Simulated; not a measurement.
# Relative stability

Two relaxed structures of CH$_{3}$F$_{2}$Si (charge -1), closed shell (PBE0-D4/def2-TZVPD; forces vanish, vibrations not checked).

A:

```tsv
atom	x (Å)	y (Å)	z (Å)
F1	-1.9172	0.5485	-0.0290
C2	-0.5469	0.6646	-0.4130
Si3	0.8056	-0.3493	0.5271
F4	0.2622	-1.9245	0.2630
H5	-0.5255	0.4373	-1.4881
H6	0.1775	-0.1285	1.9209
H7	-0.2881	1.7295	-0.3055
```

B:

```xyz
7
angstrom
F -2.0273 0.7748 -0.2475
C -0.6651 0.6211 -0.6146
Si 0.4769 -0.2789 0.3691
F 0.5337 -1.9354 0.5669
H -0.5667 0.7369 -1.6938
H 0.4124 0.0895 1.8256
H 1.8362 -0.0079 -0.2057
```

Basis: def2-TZVPPD; cores frozen in the correlated methods. B3LYP uses VWN-RPA correlation.

Question: Which structure is lower at CCSD(T), and by how much? (Judge from chemistry; the value comes from the calculation.)

Answer: The calculation gives: A, by 10.64 kcal/mol (electronic energy, against the other). By their contacts, A is CH₃F₂Si ([F][CH2][SiH][F]), total charge -1 and B is CH₃F₂Si ([F][CH][SiH2][F]), total charge -1.

All methods give the same order:

```
   method  E(B) − E(A) (kcal/mol)
   PBE-D4                   10.95
r2SCAN-D4                    9.98
  PBE0-D4                   11.25
 B3LYP-D4                   10.72
  wB97M-V                   10.78
       HF                   12.29
      MP2                    8.71
     CCSD                   11.18
  CCSD(T)                   10.64
```

T1 diagnostic: at most 0.015.

Labels in which every atom is bracketed show which atoms are joined, not bond orders.

For scale, one of the runs: CCSD(T)/def2-TZVPPD, 216 basis functions, launched by `dft run in.yaml --threads 2 --pin off --events-out ev --progress --plain --max-ram 4352MiB`. The run took 99 s on 2 CPU threads of an Arm Neoverse V2 (shared host), with 3.3 GiB of host memory at its peak.
